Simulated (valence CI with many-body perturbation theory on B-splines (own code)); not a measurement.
## Hyperfine factors and g values of Hs³⁶⁺

Method: configuration interaction combined with many-body perturbation theory (CI+MBPT): four valence electrons over a frozen Dirac-Fock core [Xe] 4f14, a basis of 7 s, 7 p, 8 d, 6 f, 4 g, 1 h functions for each j, with the one-electron correlation potential Σ1 (screened to all orders), the two-electron term Σ2, the three-electron term Σ3, Breit, model QED; selected single and double excitations, second order for the rest, scaled by the run's own slope (own B-spline code, finite nucleus).

The last digits are not significant, and no measured levels were compared; by estimate large intervals hold to a few tenths of a per cent, small ones and those within an open d or f shell to about a per cent. Excitations out of the core, of the other parity, are not computed and may begin above about 121 eV (a cautious bound); beyond it only levels of the ground parity were kept, without lifetimes.

A/g_I is the dipole constant over the nuclear g factor μ/I (μ in nuclear magnetons, uniformly magnetised nucleus), B/Q the quadrupole constant per barn. Both hold the static response of the core; the bare values leave it out. Large factors of s and p1/2 electrons are usually good to 5 to 10 %; those of open d and f shells near neutrality can be off by tens of per cent, and small factors of p3/2, d and f electrons come from cancelling terms and can be off by a factor of two or in sign, in half-filled shells by more. B is blank for J = 1/2, where it vanishes, and for nearly pure S terms. Energies count from the lowest level. Levels with J = 0 are left out.

Levels are named by their leading jj configuration (3d3/2^4 stands for four electrons in 3d with j = 3/2), which in mixed levels can hold well under half, so a name can repeat and another be missing. Letters in brackets count levels of one name in rising energy.

| Level | E (cm⁻¹) | g | A/g_I (MHz) | A/g_I bare | B/Q (MHz/b) | B/Q bare |
| --- | --- | --- | --- | --- | --- | --- |
| (5d3/2^3 5d5/2) J=1 | 232960 | 1.498 | -8220 | -3790 | 5410 | 4750 |
| (5d3/2^3 5d5/2) J=4 | 265140 | 1.058 | 17000 | 18700 | -1660 | -2600 |
| (5d3/2^3 5d5/2) J=2 | 271530 | 1.184 | 10000 | 12500 | 24000 | 22000 |
| (5d3/2^3 5d5/2) J=3 | 278860 | 1.102 | 14800 | 16900 | 18500 | 16600 |
| (5d3/2^2 5d5/2^2) J=2 [a] | 487270 | 1.334 | -464 | 2500 | 11300 | 10400 |
| (5d3/2^2 5d5/2^2) J=4 [a] | 497670 | 1.141 | 12500 | 14700 | -10900 | -10600 |
| (5d3/2^2 5d5/2^2) J=3 [a] | 500100 | 1.196 | 8680 | 11100 | 3490 | 3100 |
| (5d3/2^2 5d5/2^2) J=5 | 511760 | 1.087 | 15000 | 16700 | 16500 | 14700 |
| (5d3/2^2 5d5/2^2) J=6 | 521460 | 1.070 | 16200 | 17900 | 21200 | 18900 |
| (5d3/2^2 5d5/2^2) J=1 | 521800 | 1.043 | 18900 | 20700 | 3860 | 3370 |
| (5d3/2^2 5d5/2^2) J=3 [b] | 528890 | 1.052 | 17900 | 19700 | 3390 | 3060 |
| (5d3/2^2 5d5/2^2) J=4 [b] | 533380 | 1.036 | 17800 | 19200 | -2940 | -2310 |
| (5d3/2^2 5d5/2^2) J=2 [b] | 535590 | 1.071 | 16100 | 17700 | 11200 | 10200 |
| (5d3/2^2 5d5/2^2) J=2 [c] | 565940 | 0.968 | 22600 | 23900 | -4310 | -4180 |
| (5d3/2^2 5d5/2^2) J=4 [c] | 577470 | 1.177 | 10300 | 12800 | 32400 | 29600 |
| (5d3/2^2 5d5/2^2) J=2 [d] | 607960 | 1.090 | 15700 | 17700 | -14500 | -13000 |
| (5d3/2 5d5/2^3) J=4 [a] | 753230 | 1.184 | 9200 | 11500 | -22200 | -20600 |
| (5d3/2 5d5/2^3) J=3 [a] | 755040 | 1.231 | 5550 | 7890 | 4010 | 4090 |
| (5d3/2 5d5/2^3) J=1 [a] | 767010 | 1.056 | 14400 | 15200 | 6920 | 5950 |
| (5d3/2 5d5/2^3) J=5 | 773390 | 1.140 | 12200 | 14300 | -13800 | -12800 |
| (5d3/2 5d5/2^3) J=6 | 776370 | 1.089 | 14700 | 16400 | 28000 | 26100 |
| (5d3/2 5d5/2^3) J=2 [a] | 790350 | 1.059 | 17300 | 19000 | 14900 | 13100 |
| (5d3/2 5d5/2^3) J=3 [b] | 795820 | 1.088 | 14900 | 16700 | 5070 | 5320 |
| (5d3/2 5d5/2^3) J=1 [b] | 828210 | 1.392 | -1220 | 2850 | -14000 | -12500 |
| (5d3/2 5d5/2^3) J=3 [c] | 830160 | 1.060 | 16600 | 18100 | 26500 | 23800 |
| (5d3/2 5d5/2^3) J=4 [b] | 833040 | 1.055 | 16800 | 18300 | 26900 | 25000 |
| (5d3/2 5d5/2^3) J=2 [b] | 839060 | 1.122 | 13200 | 15200 | -35900 | -32700 |
| (5d5/2^4) J=4 | 1034400 | 1.175 | 9350 | 11500 | -22000 | -19700 |
| (5d5/2^4) J=2 | 1055200 | 1.145 | 10100 | 11800 | 16400 | 14700 |

Cost: the run behind this took 1.9 min of wall time on one thread of Intel Xeon at 2.3 GHz. The host was shared with other jobs, which can slow a run.
